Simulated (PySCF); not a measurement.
Isomers of C7H9FOSi, mass 156.041 u with the commonest isotopes. Theory: PBE0/pcSseg-1 in PySCF (dipole) on a GFN2-xTB geometry, gas phase. One conformer each, none proved a minimum here; rigid rotors.

Problem. Order these by out-of-plane moment Σ m c² = (Ia + Ib − Ic)/2, largest first.
A. `[F:1][CH2:2][c:3]1[cH:4][cH:5][cH:6][c:7]([O:8][SiH3:9])[cH:10]1` with F1–C2–C3–C4 -177°, C6–C7–O8–Si9 180°
B. `[CH3:1][O:2][Si@H:3]([F:4])[c:5]1[cH:6][cH:7][cH:8][cH:9][cH:10]1` with C1–O2–Si3–F4 -54°, O2–Si3–C5–C6 -13°
C. `[CH2:1]=[C:2]1[C@@H:3]([C:4]#[C:5][CH3:6])[C@H:7]1[O:8][SiH2:9][F:10]` with C3–C7–O8–Si9 26°, C7–O8–Si9–F10 162°
D. `[CH:1]#[C:2][C:3]1=[CH:4][O:5][CH2:6][CH2:7][C@H:8]([F:9])[SiH2:10]1` with C3–C4–O5–C6 4°, C4–O5–C6–C7 -69°, O5–C6–C7–C8 106°, C6–C7–C8–F9 74°

Solution. C (69.07 u·Å²), D (27.76 u·Å²), B (18.34 u·Å²), A (4.52 u·Å²).

Problem. Order these by dipole moment, smallest first.
A. `[CH:1]#[C:2][C:3]1=[CH:4][O:5][CH2:6][CH2:7][C@H:8]([F:9])[SiH2:10]1` with C3–C4–O5–C6 4°, C4–O5–C6–C7 -69°, O5–C6–C7–C8 106°, C6–C7–C8–F9 74°
B. `[CH2:1]=[C:2]1[C@@H:3]([C:4]#[C:5][CH3:6])[C@H:7]1[O:8][SiH2:9][F:10]` with C3–C7–O8–Si9 26°, C7–O8–Si9–F10 162°
C. `[F:1][CH2:2][c:3]1[cH:4][cH:5][cH:6][c:7]([O:8][SiH3:9])[cH:10]1` with F1–C2–C3–C4 -177°, C6–C7–O8–Si9 180°

Solution. C (0.95 D), A (1.45 D), B (3.18 D).

Problem. Order these by radius of gyration √(Σ m r²/M), largest first.
A. `[F:1][CH2:2][c:3]1[cH:4][cH:5][cH:6][c:7]([O:8][SiH3:9])[cH:10]1` with F1–C2–C3–C4 -177°, C6–C7–O8–Si9 180°
B. `[CH3:1][O:2][Si@H:3]([F:4])[c:5]1[cH:6][cH:7][cH:8][cH:9][cH:10]1` with C1–O2–Si3–F4 -54°, O2–Si3–C5–C6 -13°
C. `[CH2:1]=[C:2]1[C@@H:3]([C:4]#[C:5][CH3:6])[C@H:7]1[O:8][SiH2:9][F:10]` with C3–C7–O8–Si9 26°, C7–O8–Si9–F10 162°
D. `[CH:1]#[C:2][C:3]1=[CH:4][O:5][CH2:6][CH2:7][C@H:8]([F:9])[SiH2:10]1` with C3–C4–O5–C6 4°, C4–O5–C6–C7 -69°, O5–C6–C7–C8 106°, C6–C7–C8–F9 74°

Solution. A (2.481 Å), B (2.439 Å), C (2.401 Å), D (2.308 Å).

```
                        SMILES  point group  Ia (u·Å²)  Ib (u·Å²)  Ic (u·Å²)      κ  μa (D)  μb (D)  μc (D)
C=C1[C@@H](C#CC)[C@H]1O[SiH2]F           C1     431.61     536.92     830.39   0.18    3.13    0.29    0.46
     C#CC1=COCC[C@H](F)[SiH2]1           C1     275.85     583.27     803.60  -0.61    0.49    0.93    0.99
           FCc1cccc(O[SiH3])c1      near Cs     323.91     641.25     956.12  -0.50    0.68    0.66    0.06
           CO[Si@H](F)c1ccccc1           C1     197.32     749.04     909.67  -0.88    0.10    1.13    0.72
```

Time and hardware: 4 timed runs behind this (PBE0/pcSseg-1 NMR shielding; inputs of 19 atoms) took 43 to 98 s of wall time each, on one thread of Arm Neoverse N1 or Arm Neoverse V1. The hosts were shared with other jobs.
